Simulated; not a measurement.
All-electron atom: Mt I in [Rn] 5f14 6d7 7s2 (a chosen configuration; the ground configuration is not known). All-electron calculation, Dirac Kohn-Sham, SOGGA, spin-unpolarised, spherical densities, point nucleus; open shells are shared between the two j in proportion to 2j + 1. Program: a radial shooting solver on a logarithmic mesh with Libxc functionals.

Spin-orbit splittings of the eigenvalues, e(l+1/2) - e(l-1/2), with zeta = 2 splitting/(2l+1) and mean radii in bohr:

shell	occ.	splitting (eV)	zeta (eV)	<r> j=l-1/2	<r> j=l+1/2
2p	6	9333	6222	0.03315	0.04606
3p	6	2243	1496	0.1038	0.1268
3d	10	394.5	157.8	0.1082	0.1145
4p	6	632.0	421.4	0.2362	0.2787
4d	10	104.4	41.78	0.2704	0.2819
4f	14	30.36	8.675	0.2616	0.2670
5p	6	176.8	117.9	0.4881	0.5732
5d	10	25.26	10.10	0.6110	0.6374
5f	14	4.910	1.403	0.7684	0.7880
6p	6	33.67	22.45	1.080	1.329
6d	7	2.209	0.8837	1.887	2.071

Time and hardware: the run behind this took 0.22 s (wall time) on one thread (processor not recorded).
